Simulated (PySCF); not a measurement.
Isomers of C6H13N. The calculation used PySCF, TDDFT wB97X-D/def2-SVPD, vertical, gas phase, core orbitals frozen in the response. Geometries: PBE0-D3(BJ)/def2-SVP; one conformer of each isolated species. Triplets are in the Tamm–Dancoff approximation.

A. `CC[C@H](C)N1CC1`
B. `CC1(C)CCCN1`
C. `NC1CCCCC1`

Lowest singlet levels (six at most, fewer where fewer were computed) with oscillator strengths:

1. 201 nm (f 0.003); 175 nm (f 0.011); 172 nm (f 0.038); 166 nm (f 0.015); 153 nm (f 0.005); 152 nm (f 0.000)
2. 186 nm (f 0.032); 167 nm (f 0.008); 157 nm (f 0.002); 153 nm (f 0.015); 142 nm (f 0.003); 140 nm (f 0.006); T1 6.49 eV
3. 174 nm (f 0.045); 166 nm (f 0.002); 162 nm (f 0.074); 158 nm (f 0.031); 148 nm (f 0.013); 145 nm (f 0.012); T1 7.02 eV

Question: Match each spectrum to its molecule.

Answer: 1 = B, 2 = C, 3 = A.
- A: S1 at 7.14 eV, HOMO→LUMO (62%), HOMO→LUMO+1 (31%); Löwdin shares by element: HOMO nitrogen 54%, carbon 30% or more (atoms not listed hold the other 16%); LUMO carbon 38% or more (atoms not listed hold the other 62%); HOMO -8.64 and LUMO 2.46 eV.
- B: S1 at 6.17 eV, HOMO→LUMO (75%), HOMO→LUMO+2 (9%); Löwdin shares by element: HOMO nitrogen 57%, carbon 17% or more, hydrogen 5% or more (atoms not listed hold the other 20%); LUMO carbon 39% or more (atoms not listed hold the other 61%); HOMO -8.05 and LUMO 2.28 eV.
- C: S1 at 6.67 eV, HOMO→LUMO (40%), HOMO→LUMO+1 (36%), HOMO→LUMO+2 (11%); Löwdin shares by element: HOMO nitrogen 57%, carbon 21% or more, hydrogen 6% or more (atoms not listed hold the other 17%); LUMO carbon 28% or more, hydrogen 8% or more (atoms not listed hold the other 65%); HOMO -8.72 and LUMO 2.44 eV.

Cost: 3 timed runs behind this (TDDFT wB97X-D/def2-SVPD; inputs of 20 atoms) needed 44 s to 1.9 min of wall time each, on one thread (processor not recorded).
